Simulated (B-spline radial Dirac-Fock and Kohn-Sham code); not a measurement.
**Rn³⁵⁺: scattering cross sections and density moments**

System: radon as Rn³⁵⁺ in the configuration [Kr] 4d10 4f5.

Input of the calculation (task.json; shells as n, l, electrons):

```json
{"items": [{
  "Z": 86,
  "q": 35,
  "cfg": [[1, 0, 2], [2, 0, 2], [2, 1, 6], [3, 0, 2], [3, 1, 6], [3, 2, 10], [4, 0, 2], [4, 1, 6], [4, 2, 10], [4, 3, 5]],
  "A": 222,
  "rrms": 5.6915,
  "do": ["scatter"],
  "s": [0.0, 0.07, 0.08, 0.1, 0.12, 0.15, 0.18, 0.22, 0.27, 0.32, 0.39, 0.47, 0.57, 0.69, 0.83, 1.01, 1.22, 1.48, 1.79, 2.16, 2.62, 3.17, 3.84],
  "pz": [0, 0.1, 0.2, 0.3, 0.4, 0.5, 0.6, 0.8, 1.0, 1.2, 1.4, 1.6, 1.8, 2.0, 2.5, 3.0, 4.0, 5.0, 7.0, 10.0, 15.0, 20.0, 30.0, 40.0, 60.0, 100.0],
  "hv_scatter": [2000, 5000, 10000, 17479.3, 30000, 50000, 100000, 500000]
}]}
```

Command: `python xray_run.py task.json out`

Calculated with a radial atomic solver, using Dirac-Fock densities.

```
Sum of ⟨r⟩                          : 11.53 bohr
Sum of ⟨r²⟩                         : 3.905 bohr²
Sum of ⟨1/r⟩                        : 650.58 per bohr
Langevin diamagnetic susceptibility : -3.09 × 10⁻⁶ cm³/mol
Lamb shielding (α²/3)Σ⟨1/r⟩         : 11550 ppm
```

Coherent scattering is the Thomson cross section weighted by f₀², without anomalous dispersion; incoherent scattering is Klein-Nishina weighted by S. The Lamb formula is the non-relativistic shielding expression. Electron correlation is left out. A dash stands where the photon energy is too low for the impulse approximation behind that column.

```
hν (keV)  coherent (b)  incoherent (b)  incoherent per electron (b)
       2          1705               –                            –
       5          1584               –                            –
      10          1256           3.479                       0.0682
 17.4793         806.2           7.247                        0.142
      30         436.4           11.94                        0.234
      50         219.8           15.99                        0.314
     100         74.25           18.85                        0.370
     500         4.170           14.12                        0.277
```

Incoherent scattering overtakes coherent scattering between 100 and 500 keV.
